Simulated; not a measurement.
Reactions of `C[CH]([AlH2])BF`.

Calculated with an electronic-structure code (gas phase, PBE0-D4/def2-TZVP geometries, no zero-point term in ΔE). CBS: MP2 limit from def2 TZ/QZ plus the TZ coupled-cluster correction, frozen cores. This one scheme is used for every species. DFT in def2-TZVPP. Each species was taken in one conformer, which may not be the lowest.

| reaction | ωB97M-V (kcal/mol) | ωB97X-V (kcal/mol) | B2PLYP (kcal/mol) | CCSD(T)/CBS(def2) (kcal/mol) |
| --- | --- | --- | --- | --- |
| `C[CH]([AlH2])BF` + `B[SiH2]O` → `B[SiH2]OBF` + `C[CH2][AlH2]` | -27.7 | -27.9 | -29.2 | -27.6 |
| `C[CH]([AlH2])BF` + H–F → `C[CH](F)[AlH2]` + `BF` | 31.1 | 29.4 | 29.9 | 33.4 |
| `C[CH]([AlH2])BF` + `BO` → `BOBF` + `C[CH2][AlH2]` | -19.9 | -20.2 | -21.4 | -20.2 |
| `C[CH]([AlH2])BF` + CH₃NH₂ → `CNBF` + `C[CH2][AlH2]` | -25.3 | -25.3 | -26.5 | -24.9 |
| `C[CH]([AlH2])BF` + NH₃ → `NBF` + `C[CH2][AlH2]` | -23.3 | -23.4 | -24.6 | -22.5 |

Largest T1 diagnostic: 0.014, for `BO`.

Wall-clock times of runs on species here: PBE0-D4/def2-TZVP vibrational analysis (12 runs), 1.2 s to 2.4 min each. They ran on 2 to 4 threads of various AMD EPYC and Arm Neoverse processors (where recorded). Some shared hosts; development build.
